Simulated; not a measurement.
Consider the substitution at a C–Ge bond: `C#[C][GeH2][GaH2]` + `CNCN` → `C#CN(C)CN` + `[GaH2][GeH3]`.

Computed with an electronic-structure code on PBE0-D4/def2-TZVP structures; ΔE is electronic, products minus reactants. CCSD(T)/CBS adds triple-zeta CCSD(T) − MP2 to the extrapolated MP2 energy (def2 sets, frozen cores). For Ga, Ge outer-core shells are correlated without core-valence functions, which leaves a few kJ/mol of doubt a bond. Scalar relativity is left out up to krypton. Each species was taken in one conformer, which may not be the lowest.

`C#[C][GeH2][GaH2]`:

```xyz
9

C    -1.529   -0.479   -1.923
C    -0.864    0.170   -1.153
Ge    0.226    1.061    0.137
Ga    1.058   -0.798    1.499
H    -2.122   -1.033   -2.614
H     1.300    1.843   -0.639
H    -0.673    2.068    0.874
H     0.227   -1.293    2.735
H     2.378   -1.539    1.085
```

`CNCN`:

Cartesian coordinates in Å:
```
C -0.236 1.420 0.106
N -0.102 0.194 0.861
C 0.529 -0.888 0.124
N -0.313 -1.515 -0.861
H -0.940 1.275 -0.718
H -0.647 2.206 0.742
H 0.712 1.783 -0.325
H 0.414 0.366 1.715
H 1.443 -0.557 -0.398
H 0.829 -1.643 0.856
H -0.476 -0.905 -1.651
H -1.214 -1.736 -0.453
```

`C#CN(C)CN`:

Cartesian coordinates in Å:
```
C 0.959 1.722 1.441
C 0.647 0.741 0.815
N 0.269 -0.347 0.137
C 1.326 -1.092 -0.521
C -0.970 -0.201 -0.652
N -2.090 0.290 0.077
H 1.242 2.568 2.019
H 1.713 -0.577 -1.411
H 2.150 -1.244 0.176
H 0.938 -2.067 -0.822
H -0.790 0.465 -1.507
H -1.192 -1.197 -1.043
H -1.922 1.232 0.408
H -2.279 -0.292 0.884
```

`[GaH2][GeH3]`:

```xyz
7

Ga   -0.084    0.173   -1.399
Ge    0.062   -0.098    1.025
H     1.193   -0.013   -2.297
H    -1.457    0.508   -2.087
H    -1.035    0.670    1.784
H    -0.102   -1.590    1.386
H     1.424    0.349    1.588
```

```json
{"species": "`C#[C][GeH2][GaH2]`", "CCSD(T)/def2-TZVPP energy (Eh)": "-4078.06547"}
{"species": "`CNCN`", "CCSD(T)/def2-TZVPP energy (Eh)": "-190.20445"}
{"species": "`C#CN(C)CN`", "CCSD(T)/def2-TZVPP energy (Eh)": "-266.19987"}
{"species": "`[GaH2][GeH3]`", "CCSD(T)/def2-TZVPP energy (Eh)": "-4002.04867"}
```

(1) Work out ΔE.

Largest T1 diagnostic among the species: 0.013.

## Answers

(1) ΔE = (-266.19987) + (-4002.04867) − (-4078.06547) − (-190.20445) = 0.02138 Eh = +56.1 kJ/mol. CCSD(T)/CBS gives +55.6 kJ/mol.

Wall-clock times of runs on species here (7 to 14 atoms): PBE0-D4/def2-TZVPP single point (4 runs), 0.85 to 3.7 s each; PBE0-D4/def2-TZVP relaxation (4 runs), 5.5 to 83 s each; PBE0-D4/def2-TZVP vibrational analysis (3 runs), 24 s to 2.9 min each; CCSD(T)/def2-TZVPP single point (4 runs), 7.5 s to 16 min each. They ran on 2 to 4 threads of Arm Neoverse V1 or Arm Neoverse V2 (where recorded). Some hosts were shared with other jobs. The program was a development build.
